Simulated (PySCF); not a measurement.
Cl₂FGa. Atoms are numbered in the order given.

```xyz
4

Ga     0.0000     0.0000     0.2522
F      0.0000     0.0000     1.9877
Cl     0.0000     1.8572    -0.7561
Cl     0.0000    -1.8572    -0.7561
```

Geometry optimised at PBE0-D3(BJ)/def2-SVP.

All values below come from HF/def2-TZVPD (PySCF).

Mulliken values depend strongly on the basis, most of all with diffuse functions as here. Atomic charges (e):

```tsv
atom	Mulliken	IAO	meta-Löwdin
Ga1	1.20	1.26	1.19
F2	-0.45	-0.60	-0.58
Cl3	-0.37	-0.33	-0.31
Cl4	-0.37	-0.33	-0.31
```
